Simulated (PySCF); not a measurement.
# Telling isomers of C5H9BO2 apart by NMR

Calculated, not measured (PySCF 2.14.0 with density-fitted response routines): J: B3LYP/pcJ-1 (spin–dipole term left out of most H,H and C,H couplings), PBE0/pcSseg-1 with gauge-including orbitals, PBE0-D3(BJ)/def2-SVP geometry. Gas phase, a single conformation, non-relativistic Hamiltonian, rapidly exchanging positions averaged.

Shifts are taken against calculated references (same method and geometry level): TMS for $^{1}$H, $^{13}$C. Multiplet labels drop J under 1 Hz and among equivalent protons, and merge close values. Unscaled 3J(H,H) run several per cent high. Vicinal couplings that depend on rotamer populations or ring flexing (ring, CH–CH, X–H and H–F types) are those of the one conformer. Couplings to H on boron are left out. Carbons bonded to boron are broad in practice. Shifts are as computed. Against solution values, carbons near 30 ppm lie about +2 ppm off and those near 130 ppm about +5 ppm. Of 1313 compounds with measured shifts, 239 miss one by over three times the rms of a fit or turn the order of signals round; such compounds aren't used in these exercises. OH and NH positions are gas-phase values without hydrogen bonding to other molecules.

(1) Tabulate the signals of `C=C=CB(OC)OC`, `C[C@@H]1C/C1=C/B(O)O`, `C1COB(C2CC2)O1`, `OB(O)[C@@H]1C[C@@H]2C[C@@H]21`, `B1OC[C@@H](C2CC2)O1`, `C[C@@H]1C/C1=C\B(O)O` and their relative energies.

(2) What is the quickest way to tell C[C@@H]1C/C1=C/B(O)O from C1COB(C2CC2)O1?

(3) What is the quickest way to tell C=C=CB(OC)OC from B1OC[C@@H](C2CC2)O1?

(4) What is the quickest way to tell C[C@@H]1C/C1=C/B(O)O from C[C@@H]1C/C1=C\B(O)O?

Results:

(1) 
```tsv
SMILES	carbon types	δC	δH	E rel. (kcal/mol)
C=C=CB(OC)OC	1×C 1×CH 1×CH2 2×CH3	235.4, 78.6, 73.4, 52.0	5.01 (t, 1H), 4.76 (d, 2H), 3.60 (s, 6H)	28.7
C[C@@H]1C/C1=C/B(O)O	1×C 2×CH 1×CH2 1×CH3	169.7, 114.7, 18.9, 14.3, 11.7	5.67 (q, 1H), 3.55 (br s, 2H), 1.50 (d of quint of d, 1H), 1.26 (td, 1H), 1.23 (d, 3H), 0.64 (ddd, 1H)	5.7
C1COB(C2CC2)O1	1×CH 4×CH2	68.1, 6.3, -6.6	4.07 (s, 4H), 0.57 (m, 2H), 0.54 (m, 2H), -0.08 (m, 1H)	0.0
OB(O)[C@@H]1C[C@@H]2C[C@@H]21	3×CH 2×CH2	25.4, 21.5, 14.8, 13.4, 13.2	3.51 (br s, 2H), 2.02 (tdd, 1H), 1.74 (ddd, 1H), 1.48 (ddd, 1H), 1.42 (dtd, 1H), 1.33 (m, 1H), 0.89 (dt, 1H), 0.31 (tdd, 1H)	6.8
B1OC[C@@H](C2CC2)O1	2×CH 3×CH2	85.1, 73.2, 18.8, 5.4, 3.4	4.26 (td, 1H), 4.13 (br, 1H), 3.91 (dd, 1H), 3.19 (m, 1H), 0.68 (m, 1H), 0.59 (m, 1H), 0.47 (m, 1H), 0.46 (m, 1H), 0.00 (m, 1H)	8.7
C[C@@H]1C/C1=C\B(O)O	1×C 2×CH 1×CH2 1×CH3	157.7, 119.7, 19.5, 10.7, 9.3	6.35 (q, 1H), 4.21 (br s, 2H), 1.33 (m, 1H), 1.18 (m, 1H), 1.15 (m, 3H), 0.53 (m, 1H)	4.4
```

Energies are electronic energies at PBE0/pcSseg-1 on these geometries, without zero-point or thermal terms, each for the one conformer computed, which needn't be the lowest.

(2) Count the carbon signals: 5 against 3. The first has a fully substituted alkene carbon (C) at 169.7 ppm, the second an sp3 CH2 bonded to O at 68.1 ppm. In the proton spectra the most deshielded non-exchanging signals are 5.67 (q, J = 2.4 Hz, 1H) and 4.07 (s, 4H).

(3) Count the carbon signals: 4 against 5. The first has a central carbon of an allene (C) at 235.4 ppm, the second a three-membered-ring carbon (CH2) at 5.4 ppm. Their most deshielded carbons lie at 235.4 and 85.1 ppm. In the proton spectra the most deshielded non-exchanging signals are 5.01 (t, J = 8.8 Hz, 1H) and 4.26 (td, J = 10.6, 1.0 Hz, 1H).

(4) Both give the same number of carbon signals, with the same numbers of each carbon type, so the positions decide. The first has a fully substituted alkene carbon (C) at 169.7 ppm, the second a fully substituted alkene carbon (C) at 157.7 ppm. In the proton spectra the most deshielded non-exchanging signals are 5.67 (q, J = 2.4 Hz, 1H) and 6.35 (q, J = 2.7 Hz, 1H).

Wall-clock times with 17 atoms in the input: PBE0/pcSseg-1 NMR shielding (6 runs), 30 to 57 s each; B3LYP/pcJ-1 indirect spin-spin coupling (6 runs), 96 s to 2.7 min each. They ran on one thread of various Arm Neoverse processors. The times give a sense of scale, and aren't a controlled comparison. The hosts were shared with other jobs.
